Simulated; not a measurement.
Dispersion coefficients C6 (hartree bohr^6) between ground-configuration atoms and ions, from the Casimir-Polder integral (3/pi) of alpha_A(iw) alpha_B(iw). Calculated with a radial shooting solver on a logarithmic mesh with Libxc functionals: non-relativistic Kohn-Sham, LDA (Slater exchange, Perdew-Wang correlation), spin-polarised, spherical densities, point nucleus; open shells are filled with parallel spins first (spin-orbit coupling, left out, can overturn this in heavy ions). Response by self-consistent Sternheimer equations with the Hartree and adiabatic LDA kernel. For heavy and open-shell atoms this level of theory can miss by tens of per cent.

C6     Ar+     Ca    Zr+     Ge     Li    Ge+
Ar+  32.08
Ca   175.7   1991
Zr+  105.1  938.0  474.8
Ge   98.04  813.5  423.6  383.4
Li   106.2   1463  648.7  546.5   1143
Ge+  55.98  394.9  217.0  199.6  253.9  107.7

Static polarisabilities (bohr^3): Ar+ ([Ne] 3s2 3p5) 7.097, Ca ([Ar] 4s2) 148.6, Zr+ ([Kr] 4d2 5s1) 56.94, Ge ([Ar] 3d10 4s2 4p2) 44.28, Li ([He] 2s1) 143.7, Ge+ ([Ar] 3d10 4s2 4p1) 18.71. The combination rule 2 Ca Cb / ((alpha_b/alpha_a) Ca + (alpha_a/alpha_b) Cb) gives 252.2 for Ge+-Li, against 253.9 from the integral.

Run times: 6 timed runs behind this needed 0.13 to 1 s of wall time each (median 0.69 s), on one thread (processor not recorded).
